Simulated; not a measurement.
Cf18+, configuration [Hg]. All-electron calculation, scalar-relativistic Kohn-Sham, exchange-only LDA, spin-polarised, spherical densities, finite nucleus; Fermi nuclear charge, rms radius 5.84 fm (estimated from 0.836 A^(1/3) + 0.57 fm). Program: a radial shooting solver on a logarithmic mesh with Libxc functionals.

Radial electron density D(r) = 4 pi r^2 rho(r):

r (bohr)  D(r) (e/bohr)
0.002064          69.16
0.002365          78.77
0.002731          89.54
0.003129          100.0
0.003613          111.0
0.00414           120.9
0.004743          129.7
0.005477          137.3
0.006275          142.2
0.007247          144.6
0.008303          144.0
0.009513          140.8
0.01099           135.6
0.01259           130.3
0.01454           126.4
0.01665           126.4
0.01908           131.6
0.02204           143.4
0.02525           159.2
0.02916           177.3
0.0334            190.9
0.03827           196.5
0.0442            191.5
0.05063           178.6
0.05801           164.1
0.067             156.2
0.07676           160.9
0.08864           176.1
0.1016            189.1
0.1164            188.6
0.1344            169.0
0.154             141.8
0.1778            122.2
0.2037            122.5
0.2334            134.5
0.2695            140.9
0.3088            127.9
0.3566            98.23
0.4086            70.17
0.4681            53.29
0.5406            46.91
0.6193            43.56
0.7153            36.44
0.8195            26.61
0.9388            16.91
1.084             9.168
1.242             4.520
1.435             1.785
1.644            0.5864
1.883            0.1431
2.175           0.02166
2.491          0.002354
2.877         0.0001317

D(r) has 4 maxima, at r = 0.00754, 0.0386, 0.108, 0.265 bohr, and minima at 0.0156, 0.0681, 0.190 bohr, inside which lie 1.82, 10.76, 30.11 electrons.

Run time: the calculation behind this needed 21 s of wall time on one thread (processor not recorded).
